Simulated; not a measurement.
A nudged elastic band was laid between two geometries of CH2BrClOSi (7 atoms, charge 0, multiplicity 1).

The calculation used an electronic-structure code, RKS PBE0-D4/def2-SVP.

- movable images: 9
- climbing image: yes
- spring: 5.0 eV/Å²
- optimiser: quadratic models (default)
- start path: through a guess of the saddle point
- force threshold: 0.05 eV/Å
- iteration limit: 42
- end points: relaxed

Initial state:

```xyz
7
Properties=species:S:1:pos:R:3
Cl -0.387 -1.581 1.664
C -0.113 -0.805 0.104
Br -0.730 -1.922 -1.354
O 1.176 -0.322 -0.073
Si 0.079 1.004 -0.086
H 0.148 1.893 1.095
H -0.111 1.665 -1.396
```

Final state:

```xyz
7
Properties=species:S:1:pos:R:3
Cl 0.246 -1.463 1.410
C -0.240 -0.436 0.077
Br -1.041 -1.493 -1.348
O 0.888 0.274 -0.451
Si -0.788 1.414 0.161
H -0.049 1.608 1.483
H 1.044 0.028 -1.377
```

Q: What changes between the two ends?

A: Bonds broken: Si5–H7. Bonds formed: O4–H7.

Q: Give the energies along the band, and the barrier.

A: The forces met the threshold. The highest image is number 5 of 0 to 10, 227.8 kJ/mol above the first end and 114.1 kJ/mol above the last; the last end lies 113.7 kJ/mol above the first. A vibrational analysis at the climbing image gives one clearly imaginary mode, 1463i cm⁻¹: a first-order saddle point. The orbitals stay closed-shell, which can raise the energy where a bond breaks towards radicals; this wasn't checked here.

```
image  path coordinate (Å)  energy (kJ/mol)  Si5–H7 (Å)  O4–H7 (Å)
    0                 0.00              0.0        1.48       2.71
    1                 0.33              6.3        1.47       2.59
    2                 0.67             38.4        1.46       2.33
    3                 1.00            103.3        1.46       2.03
    4                 1.34            178.6        1.50       1.71
    5                 1.67            227.8        1.61       1.34
    6                 1.96            185.1        1.82       1.06
    7                 2.24            150.8        2.10       0.99
    8                 2.52            131.7        2.32       0.97
    9                 2.81            117.8        2.54       0.97
   10                 3.09            113.7        2.77       0.97
```

Q: What is the geometry of the highest image?

A: 
```xyz
7
Properties=species:S:1:pos:R:3
Cl -0.048 -1.349 1.599
C -0.131 -0.645 -0.018
Br -0.948 -1.865 -1.287
O 1.045 -0.136 -0.418
Si -0.472 1.242 -0.089
H -0.108 1.727 1.298
H 0.724 0.958 -1.131
```

Q: What are the harmonic wavenumbers there?

A: 1463i, 164, 214, 286, 306, 404, 458, 544, 624, 801, 858, 906, 1217, 1921, 2126 cm⁻¹.

Run time: 4.5 min on 2 threads of Arm Neoverse V1 (shared host), peak memory 0.26 GiB.
